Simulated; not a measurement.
`N[BH][Al]([Cl])[Cl]` + `O/C=N/[SiH3]` → `NB/N=C/O` + `[SiH3][Al]([Cl])[Cl]`  (redistribution)

Computed with an electronic-structure code on PBE0-D4/def2-TZVP structures; ΔE is electronic, products minus reactants. CCSD(T)/CBS adds triple-zeta CCSD(T) − MP2 to the extrapolated MP2 energy (def2 sets, frozen cores). Double bonds are as drawn, so ΔE can hold a change between cis and trans. Functionals use def2-TZVPP. Each species was taken in one conformer, which may not be the lowest.

| level | ΔE (eV) |
| --- | --- |
| BHLYP | -0.50 |
| HF/def2-TZVPP | -0.50 |
| MP2/def2-TZVPP | -0.44 |
| CCSD(T)/def2-TZVPP | -0.47 |

**Question.** What does CCSD(T)/CBS give? (An estimate is asked.)

**Answer.** The calculation gave: -0.46 eV. The listed levels differ from it by -0.04, -0.04, 0.02, -0.01 eV.

Largest T1 diagnostic among the species: 0.015.

In def2-TZVPP, CCSD(T) changes the Hartree–Fock value by +0.03 eV (the triples alone add +0.00 eV) and MP2 changes it by +0.06 eV. Leaving LDA and LC-ωPBE aside and taking each functional with its dispersion term where it has one, the values, not all of them listed here, spread over 0.12 eV, from B97M-V to ωB97M-V. LDA lies −0.05 eV from PBE without D4. At CCSD(T), def2-SVP lies −0.12 eV from the extrapolated value and def2-TZVPP −0.01 eV.

CCSD(T)/CBS has its own doubt, a few kJ/mol and more with outer-core shells, so smaller differences from it don't rank the levels.

Wall times of runs on species here (7 to 10 atoms): LC-wPBE/def2-TZVPP single point (3 runs), 2.9 to 3.7 s each; PBE0-D4/def2-TZVPP single point (4 runs), 2.9 to 7 s each; PBE0-D4/def2-TZVP relaxation (4 runs), 33 to 60 s each; PBE0-D4/def2-TZVP vibrational analysis (4 runs), 2.1 to 3.5 min each. They ran on 2 threads of Arm Neoverse V1 or Arm Neoverse V2 (where recorded). Some hosts were shared, and the program was a development build.
